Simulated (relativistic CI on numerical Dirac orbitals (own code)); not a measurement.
Es LIV: sensitivity of the levels to the model

Base calculation: Dirac-Coulomb-Breit CI, orbitals from a KLI potential per configuration, model QED (radiative potential, 1s self-energy scaled to tabulated hydrogen-like ionisation energies), unscaled Slater integrals.

Configuration list (outside the closed core [Ar] 3d10): 4s2 4p6 4d10, 4s2 4p6 4d9 4f, 4s2 4p5 4d10 4f, 4s 4p6 4d10 4f, 4s2 4p6 4d9 5s, 4s2 4p6 4d9 5p, 4s2 4p6 4d9 5d, 4s2 4p5 4d10 5s, 4s2 4p6 4d9 5f, 4s2 4p5 4d10 5p, 4s2 4p6 4d9 5g, 4s2 4p6 4d9 6s, 4s2 4p5 4d10 5d, 4s 4p6 4d10 5s, 4s2 4p6 4d9 6p, 4s2 4p5 4d10 5f, 4s2 4p6 4d9 6d, 4p6 4d10 4f2, 4p6 4d9 4f3, 4p5 4d10 4f3, 4p6 4d9 4f2 5s, 4p6 4d9 4f2 5p, 4p6 4d9 4f2 5d. Double excitations out of closed p, d and f shells are left out; levels of such configurations are missing from the list, as are those of other unlisted configurations, and high levels can miss mixing partners. These lack a partner that the ground configuration has and come out too high: 4s2 4p5 4d10 5s, 4s2 4p6 4d9 5f, 4s2 4p5 4d10 5p, 4s2 4p6 4d9 5g, 4s2 4p6 4d9 6s.

The lowest level and the first level of each name with at least 55 % of one term (blank where a level has no safe partner in the second run):

```
               Level  Base (eV)  Shift (eV)
   4s2 4p6 4d10 1S_0       0.00        0.00
4s2 4p6 4d9 4f 3P°_0     312.75       +0.60
4s2 4p6 4d9 4f 3P°_1     318.12       +0.85
4s2 4p6 4d9 4f 3F°_3     329.14       +0.97
4s2 4p6 4d9 4f 3H°_6     344.24       +2.08
4s2 4p6 4d9 4f 3F°_4     352.12       +1.79
4s2 4p6 4d9 4f 3G°_5     354.79       +1.84
4s2 4p6 4d9 4f 3D°_1     367.78       +1.62
4s2 4p6 4d9 4f 3H°_4     401.31       +2.48
4s2 4p6 4d9 4f 3G°_3     412.62       +2.25
4s2 4p6 4d9 4f 1P°_1     454.09       +2.10
4s2 4p5 4d10 4f 3D_1     694.43       +3.11
4s2 4p5 4d10 4f 3D_2     702.37       +3.28
4s2 4p5 4d10 4f 3G_5     722.20       +4.24
4s2 4p5 4d10 4f 3F_4     732.29       +4.06
4s2 4p5 4d10 4f 1D_2     734.27       +3.89
 4s2 4p6 4d9 5s 3D_3     928.61       -0.19
 4s2 4p6 4d9 5s 1D_2     930.39       -0.21
 4s2 4p6 4d9 5s 3D_1    1008.56       +1.06
 4s2 4p6 4d9 5s 3D_2    1009.77       +1.11
4s2 4p6 4d9 5p 3F°_2    1096.42       -0.19
4s2 4p5 4d10 4f 3G_3    1117.57       +7.58
```

At this charge energies of transitions that change n are usually good to better than 1 %, and those within a shell (Δn = 0) to a few per cent.

Question: One thing was changed in a second run, which moved the levels as shown. Which?
A. configuration mixing switched off
B. non-relativistic limit
C. valence Slater integrals scaled by 0.9
D. Breit term removed
E. QED terms removed

Answer: D. Breit term removed. The Breit term mainly narrows fine-structure intervals, so removing it widens them.

LS names give the leading component of a level, which can be under half, so a name can repeat, a term be missing and a line seem to break the LS rules.

Run times: of two timed runs behind this, the shorter took 1.4 s of wall time and the longer 2.6 s, on one thread of Intel Xeon 6975P-C (Granite Rapids). The hosts were shared, so the times are rough.
